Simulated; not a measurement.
**A barrier at the coupled-cluster level**

Start structure (CH6OSSi, singlet), relaxed at PBE0-D4/def2-TZVP:

```xyz
10
angstrom
Si -0.2090 0.0518 -0.5797
S 1.2195 1.5887 -1.0066
O 0.3519 -1.4406 -0.9891
H 0.7487 -1.5303 -1.8572
H -1.3636 0.4559 -1.4251
C -0.6499 -0.0493 1.2162
H 2.1255 1.1444 -0.1181
H -1.0737 0.8957 1.5609
H 0.2337 -0.2730 1.8184
H -1.3829 -0.8432 1.3804
```

The step: CH₆OSSi ([CH3][SiH]([OH])[SH]) → CH₄OSi ([CH3][SiH][O]) + H₂S (still joined by a long Si–S bond); bonds formed: S2–H4; bonds broken: O3–H4; bonds weakened to dative contacts: Si1–S2. Basis: def2-TZVPP and def2-QZVPP; cores frozen in the correlated methods. Extrapolation: Hartree–Fock as exp(−7.88 √X), correlation as X^−2.97. Energies below are by CCSD(T) at an estimated basis limit (MP2 extrapolated from triple and quadruple zeta, plus CCSD(T) − MP2 in triple zeta).

**Question.** What are the electronic barrier and the energy of the step, from the start structure to the end structure? (Judge from chemistry; the value comes from the calculation.)

**Answer.** Computed: Barrier 53.94 kcal/mol; step energy 50.50 kcal/mol (uphill); reverse barrier, their difference, 3.44 kcal/mol. Barrier and step energy count from the start structure, the reverse barrier from the end structure.

The saddle point: One imaginary mode of 462i cm⁻¹.
| pair | start (Å) | saddle (Å) | end (Å) |
| --- | --- | --- | --- |
| S2–H4 | 3.27 | 1.42 | 1.34 |
| Si1–S2 | 2.14 | 2.47 | 2.57 |
| O3–H4 | 0.96 | 1.74 | 3.00 |

Zero-point energy (harmonic, PBE0-D4): ZPE is 43.74 kcal/mol at the start and 40.67 kcal/mol at the saddle, so the barrier goes from 53.94 to 50.87 kcal/mol.

First-order rate constant out of the start structure at 498 K by transition-state theory, with harmonic vibrational free energies alone and no tunnelling: ΔA‡ = 51.17 kcal/mol, so k = (kB T/h) exp(−ΔA‡/kB T) ≈ 10^-9 s⁻¹ (an order of magnitude at best: rotation, the number of equivalent paths and anharmonicity are left out).

The T1 diagnostic stays at or below 0.016.

Labels in which every atom is bracketed show which atoms are joined, not bond orders.

For scale, one of the runs: CCSD(T)/def2-TZVPP, 230 basis functions, launched by `dft run in.yaml --threads 4 --pin off --events-out ev --progress --plain --max-ram 9574MiB`. Hardware: 4 CPU threads of an Arm Neoverse V2, shared host. Wall time 69 s; peak host memory 3.7 GiB.
